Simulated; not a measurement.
Ionisation ladder of einsteinium, from Es XXV to Es XXXIV. Each ion is in the ground configuration listed by NIST, and IE = E(next ion) - E(this ion). Method: Dirac Kohn-Sham, PBE, spin-unpolarised, spherical densities, point nucleus; open shells fill j = l - 1/2 first; computed with a radial shooting solver on a logarithmic mesh with Libxc functionals.

species             configuration  IE, Delta-SCF (eV)  -e(HOMO) (eV)   HOMO  IE, NIST (eV)    kind  error (eV)
Es XXV              [Xe] 4f14 5d7              672.84         656.48  5d5/2            672  theory        +0.8
Es XXVI             [Xe] 4f14 5d6              705.82         689.27  5d5/2            705  theory        +0.8
Es XXVII            [Xe] 4f14 5d5              739.16         722.43  5d5/2            738  theory        +1.2
Es XXVIII           [Xe] 4f14 5d4              791.59         774.29  5d3/2            790  theory        +1.6
Es XXIX             [Xe] 4f14 5d3              826.43         808.95  5d3/2            824  theory        +2.4
Es XXX              [Xe] 4f14 5d2              861.62         843.97  5d3/2            861  theory        +0.6
Es XXXI             [Xe] 4f14 5d1              897.14         879.32  5d3/2            895  theory        +2.1
Es XXXII                [Xe] 4f14              1057.6         1039.0  5p3/2           1060  theory        -2.4
Es XXXIII  [Kr] 4d10 4f14 5s2 5p5              1094.9         1076.2  5p3/2           1100  theory        -5.1
Es XXXIV   [Kr] 4d10 4f14 5s2 5p4              1132.5         1113.7  5p3/2           1140  theory        -7.5

Reference values: NIST Atomic Spectra Database (exp. = measured, semi-emp. = semi-empirical, theory = theoretical value adopted there). The ionisation energy per charge of the ion left behind rises most, in proportion, at Es XXXII ([Xe] 4f14), from 28.940 to 33.050 eV. Spin polarisation and multiplet splitting are left out, so open shells lie too high by an amount that depends on their filling.

Beside tabulated values, note that spin-unpolarised runs miss the spin-polarisation part of the exchange energy of open shells.

Cost: 11 timed runs behind this took 0.14 to 3.1 s of wall time each (median 0.16 s), on one thread (processor not recorded).
